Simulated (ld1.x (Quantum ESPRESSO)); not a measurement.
Building the PAW potential for mercury (Hg) (PBE, scalar-relativistic).

The input file (ld1.x (Quantum ESPRESSO) 7.5):

```
&input
   title='Hg', zed=80., rel=1, dft='PBE', iswitch=3,
   config='[Xe] 4f14 5d10 6s2 6p0',
   nld=4, rlderiv=2.05, eminld=-11.0, emaxld=5.0, deld=0.04
 /
 &inputp
   pseudotype=3, lpaw=.true., tm=.true., lloc=-1, rcloc=1.55,
   nlcc=.true., new_core_ps=.true., rcore=0.60,
   which_augfun='GAUSS', rmatch_augfun=0.70,
   file_pseudopw='Hg.UPF', file_wfcaegen='ae.wfc', file_wfcncgen='nc.wfc', file_beta='beta', file_chi='chi', file_wfcusgen='us.wfc'
 /
8
5S  1  0   2.00   0.00  1.15  1.35  0.0
6S  2  0   2.00   0.00  1.15  1.35  0.0
5P  2  1   6.00   0.00  1.35  1.60  0.0
6P  3  1   0.00   0.00  1.35  1.60  0.0
5D  3  2  10.00   0.00  1.75  1.90  0.0
5D  3  2   0.00   2.75  1.75  1.90  0.0
4F  4  3  14.00   0.00  0.60  0.80  0.0
4F  4  3   0.00  -6.30  0.60  0.80  0.0
 &test
   configts(1)='4f14 5s2 5p6 5d10 6s2 6p0'
 /
```

Command:

```bash
ld1.x < Hg.in > Hg.out
```

The program printed (shortened: banner, matrices, multipoles, cross overlaps and the repeated all-electron block are left out):

```
[... start of the log left out ...]
     s(4D/4D) =  1.000000  <r> =   0.4489  <r2> =    0.2327  r(max) =   0.4037
     s(4F/4F) =  1.000000  <r> =   0.4825  <r2> =    0.2810  r(max) =   0.3653
     s(5D/5D) =  1.000000  <r> =   1.4992  <r2> =    2.6878  r(max) =   1.1682
     s(6S/6S) =  1.000000  <r> =   2.6974  <r2> =    8.3850  r(max) =   2.2100
     s(6P/6P) =  1.000000  <r> =   4.5917  <r2> =   25.5296  r(max) =   3.3383

     ------------------------ End of All-electron run ------------------------

     --------------------- Generating PAW atomic setup --------------------

      Generating local potential from pseudized AE potential:
      Matching radius rcloc =   1.5500

      Local pseudo, rcloc= 1.557 Estimated cut-off energy=    10.55 Ry

      Computing core charge for nlcc:

       r > 0.60 : true rho core
      Core charge pseudized with two Bessel functions
      Integrated core pseudo-charge :  27.09
      Wfc-us  5S rcutus= 1.340  Estimated cut-off energy=    30.38 Ry
      Wfc-us  6S rcutus= 1.340  Estimated cut-off energy=    59.52 Ry
      Wfc-us  5P rcutus= 1.597  Estimated cut-off energy=    33.60 Ry
      Wfc-us  6P rcutus= 1.597  Estimated cut-off energy=    61.27 Ry
      Wfc-us  5D rcutus= 1.902  Estimated cut-off energy=    32.42 Ry
      Wfc-us  5D rcutus= 1.902  Estimated cut-off energy=    58.23 Ry
      Wfc-us  4F rcutus= 0.793  Estimated cut-off energy=   256.72 Ry
      Wfc-us  4F rcutus= 0.793  Estimated cut-off energy=   265.79 Ry
      l=   3 integral=    0.000009009 r(ikk)     1.657770066

 %%%%%%%%%%%%%%%%%%%%%%%%%%%%%%%%%%%%%%%%%%%%%%%%%%%%%%%%%%%%%%%%%%%%%%%%%%%%%%
     Error in routine compute_chi (1):
     chi too large beyond r_c
 %%%%%%%%%%%%%%%%%%%%%%%%%%%%%%%%%%%%%%%%%%%%%%%%%%%%%%%%%%%%%%%%%%%%%%%%%%%%%%

     stopping ...
```

The run stopped because the function χ = (ε − T − V_loc)φ does not vanish beyond the cutoff radius.

The run took about 0.18 s on one core of a shared server CPU.
